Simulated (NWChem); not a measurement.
System: Al$_{2}$H$_{2}$O$_{2}$Cl$_{4}$; SMILES of its parts [OH][Al]([Cl])[Cl].[OH][Al]([Cl])[Cl]

Input file for NWChem:

```
start job
memory heap 200 mb stack 900 mb global 1100 mb
geometry units angstroms noautosym
  Al     0.000000     1.424749     0.000000
  Al     0.000000    -1.424749     0.000000
  O      0.004056     0.000000     1.182404
  H      0.300000     0.000000     2.148024
  Cl     1.804958     2.512332     0.005753
  Cl    -1.804958     2.512332    -0.005753
  O     -0.004056     0.000000    -1.182404
  H     -0.299983     0.000000    -2.148024
  Cl     1.804958    -2.512332     0.005753
  Cl    -1.804958    -2.512332    -0.005753
end
basis spherical
  * library 6-31g*
end
dft
  xc b3lyp
  grid fine
  iterations 150
end
driver
  maxiter 120
  tight
end
task dft optimize
task dft freq
```

The level has its own optimisation; frequencies are unscaled.

Question: Give the results of this calculation. (B3LYP/6-31G* (spherical d).) Quantities: r Al–Al (Å); r Al–O (Å); r Al–Cl (Å); r H–O (Å); highest harmonic frequency (cm⁻¹); lowest (cm⁻¹); zero-point energy (kcal/mol).

Answer: 
- r Al–Al (Å) = 2.828
- r Al–O (Å) = 1.857
- r Al–Cl (Å) = 2.107
- r H–O (Å) = 0.968
- highest harmonic frequency (cm⁻¹) = 3809
- lowest (cm⁻¹) = 41
- zero-point energy (kcal/mol) = 23.4
